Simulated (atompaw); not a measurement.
Cu: PAW (atompaw) pseudisation with PBEsol, scalar-relativistic reference atom.

atompaw 4.2.0.5 input, output lines left out:

```
Cu 29
GGA-PBESOL scalarrelativistic loggrid 1500 logderivrange -10 5 376
4 4 3 0 0 0
4 0 1
4 1 0
0 0 0
c
c
v
v
c
v
v
v
2
1.45 1.40 1.10 1.40
n
n
y
1.2
n
bloechl besselshape
3 -0.5 vpsmatchnc
```

What the tests gave:

| Quantity | Value |
| --- | --- |
| Cutoffs needed | 230 Ry and 300 Ry (the cutoffs (Ry, on a coarse ladder) from which the occupation-weighted sum of valence levels, in a spherical-Bessel basis at the reference potential, stays within 10 and 1 mRy of its value at 400 Ry) |
| Ghost test | no extra level below or beside the all-electron valence levels (s, p, d, f tested) (spherical-Bessel basis up to 400 Ry, 20 bohr box) |
| Lowest eigenvalue of the overlap operator | 0.17 (s channel) |
| Overlap eigenvalues printed by atompaw (projector basis) | 0.0299, 0.0593, 0.396, 4.21, 5.84, 33.8 |
| Share of each valence orbital outside the PAW sphere | 3s 1 %, 4s 93 %, 3p 3 %, 4p 99 %, 3d 20 % |

Generation and tests took about 7.1 s on one core of a shared server CPU.
